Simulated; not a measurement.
Start from `F/C=C(\F)C(F)(F)F` and change one atom or group to get `F/C=C/C(F)(F)F`.

PBE0-D4/def2-TZVP geometries, multiplicity 1.

| property | `F/C=C(\F)C(F)(F)F` |
| --- | --- |
| size of the dipole moment (B3LYP/def2-TZVPP) / D | 1.56 |
| HOMO–LUMO gap (PBE/def2-TZVPP) / eV | 5.37 |
| HOMO–LUMO gap (ωB97M-V/def2-TZVPP) / eV | 12.29 |
| HOMO–LUMO gap (PBE0/def2-TZVPP) / eV | 7.77 |
| HOMO energy (ωB97M-V/def2-TZVPP) / eV | -10.64 |
| LUMO energy (B3LYP/def2-TZVPP) / eV | -0.88 |

**Question.** What does the change do to each property? (An estimate is asked.)

**Answer.** Computed: 
```json
{"property": "size of the dipole moment (B3LYP/def2-TZVPP) / D", "`F/C=C/C(F)(F)F`": "1.19", "shift": "-0.37"}
{"property": "HOMO–LUMO gap (PBE/def2-TZVPP) / eV", "`F/C=C/C(F)(F)F`": "5.55", "shift": "0.18"}
{"property": "HOMO–LUMO gap (ωB97M-V/def2-TZVPP) / eV", "`F/C=C/C(F)(F)F`": "12.42", "shift": "0.13"}
{"property": "HOMO–LUMO gap (PBE0/def2-TZVPP) / eV", "`F/C=C/C(F)(F)F`": "7.91", "shift": "0.14"}
{"property": "HOMO energy (ωB97M-V/def2-TZVPP) / eV", "`F/C=C/C(F)(F)F`": "-10.88", "shift": "-0.24"}
{"property": "LUMO energy (B3LYP/def2-TZVPP) / eV", "`F/C=C/C(F)(F)F`": "-0.96", "shift": "-0.08"}
```

With PBE0 the HOMO falls by 0.23 eV and the LUMO falls by 0.09 eV, so the gap widens by about 0.14 eV. PBE moves the HOMO by -0.30 eV and ωB97M-V by -0.24 eV. Dipoles are sizes alone; their direction can turn.

B3LYP here is the variant with VWN-RPA as its local correlation; programs differ in this.

Positive LUMOs are unbound, so they and the gaps depend on the basis.

Wall-clock times of runs on species here (9 atoms): PBE0-D4/def2-TZVPP single point (2 runs), 2.2 to 5.5 s each on 2 to 8 threads; PBE0-D4/def2-TZVP vibrational analysis (2 runs), 76 s to 1.8 min each on 2 to 8 threads, plus one NVIDIA H100 GPU for one of the runs. The processor was Arm Neoverse V1 (where recorded). Some hosts and some GPUs were shared, so the times are rough. The program was a development build.
